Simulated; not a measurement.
Results at the PBE0-D4/def2-TZVP geometry: HOMO–LUMO gap (ωB97M-V/def2-TZVPP) 11.24 eV; size of the dipole moment (B3LYP/def2-TZVPP) 2.90 D; HOMO–LUMO gap (PBE/def2-TZVPP) 5.18 eV.

Each molecule was computed in one conformer, which needn't be the lowest.

Q: Which molecule gave them?
A. `C[N]=[Nb]([F])([F])[F]`
B. `C[O][Nb](=[NH])([OH])[F]`
C. `C[N](C)[Nb](=[O])([N](C)C)[N](C)C`
D. `[CH3][Nb]([OH])([F])=[S]`

A: B. The others give `C[N](C)[Nb](=[O])([N](C)C)[N](C)C`: 9.38, 3.35, 3.59; `[CH3][Nb]([OH])([F])=[S]`: 9.91, 2.54, 3.69; `C[N]=[Nb]([F])([F])[F]`: 11.05, 1.89, 4.53.

B3LYP here is the variant with VWN-RPA as its local correlation; programs differ in this.

Wall times of runs on species here: PBE0-D4/def2-TZVP vibrational analysis (2 runs), 58 s to 5.6 min each. They ran on 4 threads of Intel Xeon at 2.5 GHz (where recorded). Some shared hosts; development build.
